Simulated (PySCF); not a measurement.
PySCF was given this input:
```python
from pyscf import gto, scf, dft

mol = gto.M(
    atom='''
P    -0.00000000   -0.00000000   -1.02175380
P     0.00000000    0.00000000    1.02175380
''',
    basis='cc-pvdz',
    spin=2,
    verbose=4,
)

mf = dft.UKS(mol)
mf.xc = 'camb3lyp'
mf.kernel()
mf.analyze()
```

Task: What does this run give for the HOMO energy, dipole moment, nuclear repulsion energy, number of basis functions, total energy, <S^2>?

Result: 
```yaml
HOMO energy: -6.16 eV
dipole_moment: 0.00 D
nuclear_repulsion_energy: 58.2650 Eh
number_of_basis_functions: 36
total_energy: -682.5911 Eh
"<S^2>": 2.006
```

These values belong to triplet P2 (`spin=2`), an excited state: the molecule's ground state is a singlet. The SCF solution isn't shown to be the lowest triplet either.
